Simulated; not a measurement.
Polarisabilities and homonuclear dispersion coefficients (atomic units). All-electron calculation, scalar-relativistic Kohn-Sham, LB94 model potential, spin-unpolarised, spherical densities, finite nucleus; Fermi nuclear charge, rms radius of each element as measured or else 0.836 A^(1/3) + 0.57 fm. Program: a radial shooting solver on a logarithmic mesh with Libxc functionals. Response by self-consistent Sternheimer equations with the Hartree and adiabatic LDA kernel, the relativistic mass of each level held fixed and spin-orbit coupling left out. For heavy and open-shell atoms this level of theory can miss by tens of per cent. "Uncoupled" leaves out the induced potential. Quadrupole and octupole values are given only where no p, d or f shell is open.

Bh+: configuration [Rn] 5f14 6d4 7s2; alpha1 (bohr^3) 27.96; alpha1, uncoupled 53.91; C6 291.8
Ru+: configuration [Kr] 4d7; alpha1 (bohr^3) 13.95; alpha1, uncoupled 21.72; C6 88.30
Hs+: configuration [Rn] 5f14 6d5 7s2; alpha1 (bohr^3) 25.39; alpha1, uncoupled 49.95; C6 265.3
Cr: configuration [Ar] 3d5 4s1; alpha1 (bohr^3) 51.65; alpha1, uncoupled 80.60; C6 375.8; recommended alpha1 83 +/- 12
Be2+: configuration [He]; alpha1 (bohr^3) 0.05388; alpha1, uncoupled 0.05680; alpha2 (bohr^5) 0.01637; alpha3 (bohr^7) 0.01230; C6 0.01169; C8 0.01988
Lu+: configuration [Xe] 4f14 6s2; alpha1 (bohr^3) 47.58; alpha1, uncoupled 83.09; alpha2 (bohr^5) 1018; alpha3 (bohr^7) 5760; C6 435.7; C8 23570

Recommended values: Schwerdtfeger and Nagle, table of static dipole polarisabilities (2023 update), measured or computed.

Beside tabulated values, note that spin-unpolarised runs miss the spin-polarisation part of the exchange energy of open shells.

Cost: 6 timed runs behind this took 0.06 to 1.1 s of wall time each (median 0.59 s), on one thread (processor not recorded).
